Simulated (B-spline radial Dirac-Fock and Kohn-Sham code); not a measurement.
**Run log: Cm**

ΔSCF core binding energies without Breit or QED terms, calculated with an atomic code on a B-spline grid. Keys: rel is the Hamiltonian (dirac, or spin-free x2c and nr, where L3 and M5 stand for the whole 2p and 3d shells), method is hf or an exchange,correlation pair (spin-unpolarised, also for the hole states), nuc the nuclear model, radius_factor scales its radius, rmax is the box in bohr, h the logarithmic mesh step, order the B-spline order, points the quadrature points per cell, c_factor scales the speed of light, and damp, ndamp, maxit and tol steer the iteration. The run stops when the commutator error falls below 10·tol·max(1, Z/10), or the numerical noise floor, and the energy has settled to about 1e-8 Ha; the virial ratio is −V/T.

Input (task.json):

```json
{"items": [{"Z": 96, "q": 0, "cfg": [[1, 0, 2], [2, 0, 2], [2, 1, 6], [3, 0, 2], [3, 1, 6], [3, 2, 10], [4, 0, 2], [4, 1, 6], [4, 2, 10], [4, 3, 14], [5, 0, 2], [5, 1, 6], [5, 2, 10], [5, 3, 7], [6, 0, 2], [6, 1, 6], [6, 2, 1], [7, 0, 2]], "A": 247, "rrms": 5.8153, "do": "settings", "holes": ["K", "L3", "M5"],
  "settings": [{"rel": "dirac", "method": "hf", "nuc": "fermi", "radius_factor": 1.0, "rmax": 30.0, "h": 0.3, "order": 8, "points": 10, "c_factor": 1.0, "maxit": 60, "damp": 0.5, "ndamp": 3, "tol": 1e-08}]}]}
```

Command: `python xray2_run.py task.json out`

Ground-state iterations:

```
iter   energy (Ha)        error
   1   -31302.54215442  4.37e+00
   2   -31315.38760371  6.44e-01
   3   -31323.49622915  2.05e-01
   4   -31324.31751707  8.37e-02
   5   -31324.45600645  2.80e-02
   6   -31324.48021609  1.13e-02
   7   -31324.48294111  3.19e-03
   8   -31324.48365044  1.87e-03
   9   -31324.48383308  3.33e-04
  10   -31324.48384070  6.19e-05
  11   -31324.48384104  7.36e-06
  12   -31324.48384105  9.26e-07
```

The ground state converged in 12 iterations, with total energy -31324.48384 Ha, virial ratio 1.79877 and highest orbital energy -4.81 eV. ΔSCF binding energies: K (1s) 129094.1 eV, L3 (2p3/2) 19045.6 eV, M5 (3d5/2) 4027.3 eV.
